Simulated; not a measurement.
The structure below was handed to an optimiser as a first guess. C2H8Ge2 (intended: SMILES C=[CH][GeH2][GeH3]), flat 2D drawing with 0.05 A of noise.

```xyz
12

C      2.6848    -0.4561    -0.0376
C      1.3054     0.8450     0.0383
Ge    -0.4323     0.2938     0.0082
Ge    -2.1826    -0.1938    -0.0450
H      2.3754    -1.4871     0.0102
H      3.8487    -0.2786     0.0265
H      1.5958     1.8273    -0.0259
H      0.0405    -1.1801     0.0270
H     -0.9031     1.7691    -0.0732
H     -1.9314    -1.7895     0.0210
H     -2.6481     1.3332     0.0058
H     -3.7530    -0.6832     0.0447
```
Charge 0, spin multiplicity 1.

Calculation: B3LYP (VWN5)/def2-TZVP, restricted.

After 31 energy evaluations the energy has fallen by 1499.9 kJ/mol and the intended bonds are there. The end point (C1): minimum.

Final geometry:
```xyz
12

C      2.3868    -0.4024    -0.2679
C      1.3334     0.3820    -0.4745
Ge    -0.1639     0.5488     0.7712
Ge    -2.2402    -0.3105    -0.2033
H      2.4935    -1.0044     0.6288
H      3.1964    -0.4757    -0.9879
H      1.2841     0.9613    -1.3932
H      0.1841    -0.2347     2.0543
H     -0.3692     2.0344     1.1405
H     -2.1237    -1.8191    -0.4926
H     -3.4275    -0.0899     0.7540
H     -2.5536     0.4101    -1.5294
```

Bonds are judged by distance (1.2 times the sum of covalent radii, 1.32 for bridging hydrogen, 1.5 where pieces are held stiffly; atoms across a flat four-ring of two O, N, S or halogen bridges, and doubly bridged s-block atoms, are not joined).
